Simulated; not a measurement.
Results of a calculation; reference values are marked as such.
Spin-orbit splitting of the highest occupied p, d or f shell (eV) across the periodic table, ions of charge +3 in their NIST ground configurations, period by period with the f blocks last; some elements are not shown. Code: a radial shooting solver on a logarithmic mesh with Libxc functionals. Model: Dirac Kohn-Sham, PBE, spin-unpolarised, spherical densities, finite nucleus; open shells fill j = l - 1/2 first; Fermi nuclear charge, rms radius of each element as measured or else 0.836 A^(1/3) + 0.57 fm.

O 0.0627(2p)  F 0.101(2p)  Ne 0.155(2p)
Mg 0.323(2p)  Al 0.447(2p)  Si 0.653(2p)  P 0.924(2p)  S 0.133(3p)  Cl 0.184(3p)  Ar 0.248(3p)
K 0.328(3p)  Ca 0.426(3p)  Sc 0.543(3p)  Ti 0.0632(3d)  V 0.0844(3d)  Cr 0.110(3d)  Mn 0.141(3d)  Fe 0.178(3d)  Co 0.221(3d)  Ni 0.271(3d)  Cu 0.329(3d)  Zn 0.395(3d)  Ga 0.471(3d)  Ge 0.592(3d)  As 0.734(3d)  Se 0.591(4p)  Br 0.729(4p)  Kr 0.891(4p)
Rb 1.08(4p)  Sr 1.29(4p)  Zr 0.187(4d)  Nb 0.233(4d)  Mo 0.286(4d)  Tc 0.346(4d)  Ru 0.414(4d)  Rh 0.490(4d)  Pd 0.575(4d)  Ag 0.669(4d)  Cd 0.773(4d)  In 0.887(4d)  Sn 1.06(4d)  Sb 1.26(4d)  Te 1.22(5p)  I 1.44(5p)  Xe 1.70(5p)
Cs 1.98(5p)  Ba 2.30(5p)  Lu 1.53(4f)  Hf 0.693(5d)  Ta 0.816(5d)  W 0.951(5d)  Re 1.10(5d)  Os 1.26(5d)  Ir 1.44(5d)  Pt 1.64(5d)  Au 1.84(5d)  Hg 2.07(5d)  Tl 2.31(5d)  Pb 2.67(5d)  Bi 3.05(5d)  Po 3.62(6p)  At 4.14(6p)  Rn 4.77(6p)
Fr 5.47(6p)  Ra 6.22(6p)  Lr 2.67(5f)  Rf 3.00(5f)  Db 1.63(6d)  Sg 1.86(6d)  Bh 2.10(6d)  Hs 2.46(6d)
La 2.64(5p)  Ce 0.342(4f)  Pr 0.400(4f)  Nd 0.462(4f)  Pm 0.528(4f)  Sm 0.600(4f)  Eu 0.676(4f)  Gd 0.759(4f)  Tb 0.849(4f)  Dy 0.944(4f)  Ho 1.05(4f)  Er 1.16(4f)  Tm 1.27(4f)  Yb 1.40(4f)
Ac 7.04(6p)  Th 0.632(5f)  Pa 0.749(5f)  U 0.870(5f)  Np 0.996(5f)  Pu 1.13(5f)  Am 1.26(5f)  Cm 1.41(5f)  Bk 1.57(5f)  Cf 1.73(5f)  Es 1.90(5f)  Fm 2.08(5f)  Md 2.27(5f)  No 2.46(5f)

Cost: 99 timed runs behind this needed 0.04 to 0.22 s of wall time each (median 0.15 s), on one thread (processor not recorded).
